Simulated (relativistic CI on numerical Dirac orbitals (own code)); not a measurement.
## Inner-shell lines of Ce43+

Calculated at this level of theory: Dirac-Coulomb-Breit CI, orbitals from a KLI potential per configuration, model QED, valence Slater integrals scaled by 0.85 (own radial code, finite nucleus).

CI space (outside the closed core 2s2 2p6): 1s²3s²3p³, 1s3s²3p⁴, 1s3s²3p³4p, 1s²3s3p⁴, 1s3s3p⁴4p, 1s3s3p⁵. Levels of other configurations are missing.

The table holds the strongest lines. The upper levels have an inner-shell vacancy. Auger decay, open to those above the ionisation limit, is not computed, and radiative decays to configurations outside the model are missing too. Absolute energies can be off by a few tenths of a per cent, and at this charge the scaling can make term splittings too narrow, so close lines can change order. LS names give the leading component, which can be well under half, for lower levels too. Brackets number the levels in order of energy.

| E (eV) | Upper | Lower | A (s⁻¹) | gA (s⁻¹) |
| --- | --- | --- | --- | --- |
| 39691.3 | 1s3s²3p⁴ ⁴P5/2 [14] | 1s²3s²3p³ ²D°5/2 [3] | 5.50e+14 | 3.30e+15 |
| 39693.9 | 1s3s²3p⁴ ⁴P3/2 [17] | 1s²3s²3p³ ²P°3/2 [5] | 4.82e+14 | 1.93e+15 |
| 39697.9 | 1s3s²3p⁴ ²S1/2 [16] | 1s²3s²3p³ ²P°1/2 [4] | 1.31e+15 | 2.63e+15 |
| 39699.4 | 1s3s²3p⁴ ⁴P5/2 [14] | 1s²3s²3p³ ⁴S°3/2 [2] | 6.92e+14 | 4.15e+15 |
| 39699.4 | 1s3s²3p⁴ ²D5/2 [18] | 1s²3s²3p³ ²P°3/2 [5] | 8.92e+14 | 5.35e+15 |
| 39699.5 | 1s3s²3p⁴ ²P1/2 [19] | 1s²3s²3p³ ²P°3/2 [5] | 9.52e+14 | 1.90e+15 |
| 39700.3 | 1s3s²3p⁴ ²P3/2 [15] | 1s²3s²3p³ ²D°5/2 [3] | 1.12e+15 | 4.49e+15 |
| 39802.8 | 1s3s²3p⁴ ⁴P5/2 [14] | 1s²3s²3p³ ²P°3/2 [1] | 5.16e+14 | 3.10e+15 |
| 39804.6 | 1s3s²3p⁴ ²P1/2 [19] | 1s²3s²3p³ ²P°1/2 [4] | 9.68e+14 | 1.94e+15 |
| 39809.4 | 1s3s²3p⁴ ⁴P3/2 [17] | 1s²3s²3p³ ²D°5/2 [3] | 4.88e+14 | 1.95e+15 |
| 39811.0 | 1s3s3p⁵ ⁴P°5/2 [21] | 1s²3s3p⁴ ⁴P5/2 [6] | 1.44e+15 | 8.64e+15 |
| 39811.8 | 1s3s²3p⁴ ²P3/2 [15] | 1s²3s²3p³ ²P°3/2 [1] | 2.62e+15 | 1.05e+16 |
| 39812.4 | 1s3s²3p⁴ ²D3/2 [20] | 1s²3s²3p³ ²P°1/2 [4] | 8.63e+14 | 3.45e+15 |
| 39814.9 | 1s3s²3p⁴ ²D5/2 [18] | 1s²3s²3p³ ²D°5/2 [3] | 1.36e+15 | 8.15e+15 |
| 39817.5 | 1s3s²3p⁴ ⁴P3/2 [17] | 1s²3s²3p³ ⁴S°3/2 [2] | 1.04e+15 | 4.15e+15 |
| 39819.8 | 1s3s²3p⁴ ²S1/2 [16] | 1s²3s²3p³ ²P°3/2 [1] | 1.36e+15 | 2.72e+15 |
| 39822.8 | 1s3s²3p⁴ ²D3/2 [20] | 1s²3s²3p³ ²D°5/2 [3] | 1.67e+15 | 6.69e+15 |
| 39823.1 | 1s3s²3p⁴ ²P1/2 [19] | 1s²3s²3p³ ⁴S°3/2 [2] | 2.15e+15 | 4.30e+15 |
| 39824.6 | 1s3s²3p⁴ ⁴P1/2 [22] | 1s²3s²3p³ ²P°3/2 [5] | 2.81e+15 | 5.61e+15 |
| 39824.9 | 1s3s3p⁵ ²P°3/2 [23] | 1s²3s3p⁴ ⁴P5/2 [6] | 1.85e+15 | 7.40e+15 |
| 39830.9 | 1s3s²3p⁴ ²D3/2 [20] | 1s²3s²3p³ ⁴S°3/2 [2] | 4.76e+14 | 1.90e+15 |
| 41333.6 | 1s3s3p⁴4p ⁴D°7/2 [71] | 1s²3s3p⁴ ⁴P5/2 [6] | 2.88e+14 | 2.30e+15 |
| 41349.1 | 1s3s²3p³4p ²F7/2 [43] | 1s²3s²3p³ ²D°5/2 [3] | 2.98e+14 | 2.38e+15 |
| 41363.7 | 1s3s²3p³4p ²D5/2 [77] | 1s²3s²3p³ ²P°3/2 [5] | 3.10e+14 | 1.86e+15 |
| 41378.1 | 1s3s3p⁴4p ⁴D°7/2 [85] | 1s²3s3p⁴ ⁴P5/2 [6] | 2.31e+14 | 1.85e+15 |
| 41384.4 | 1s3s3p⁴4p ⁴S°3/2 [87] | 1s²3s3p⁴ ⁴P5/2 [6] | 4.75e+14 | 1.90e+15 |
| 41388.1 | 1s3s3p⁴4p ⁴P°5/2 [88] | 1s²3s3p⁴ ⁴P5/2 [6] | 6.07e+14 | 3.64e+15 |
| 41394.4 | 1s3s²3p³4p ⁴P5/2 [36] | 1s²3s²3p³ ²P°3/2 [1] | 4.65e+14 | 2.79e+15 |
| 41395.4 | 1s3s3p⁴4p ⁴D°7/2 [89] | 1s²3s3p⁴ ⁴P5/2 [6] | 4.23e+14 | 3.39e+15 |
| 41402.3 | 1s3s²3p³4p ⁴P3/2 [55] | 1s²3s²3p³ ⁴S°3/2 [2] | 5.58e+14 | 2.23e+15 |
| 41403.6 | 1s3s²3p³4p ²D5/2 [60] | 1s²3s²3p³ ²D°5/2 [3] | 6.46e+14 | 3.87e+15 |
| 41404.1 | 1s3s²3p³4p ⁴P5/2 [58] | 1s²3s²3p³ ⁴S°3/2 [2] | 4.93e+14 | 2.96e+15 |
| 41406.0 | 1s3s²3p³4p ²F7/2 [62] | 1s²3s²3p³ ²D°5/2 [3] | 5.03e+14 | 4.03e+15 |
| 41407.5 | 1s3s²3p³4p ⁴P5/2 [95] | 1s²3s²3p³ ²P°3/2 [5] | 3.00e+14 | 1.80e+15 |
| 41411.7 | 1s3s²3p³4p ²D5/2 [98] | 1s²3s²3p³ ²P°3/2 [5] | 3.79e+14 | 2.27e+15 |

The calculation behind this needed 0.3 s (wall time) on one thread (processor not recorded).
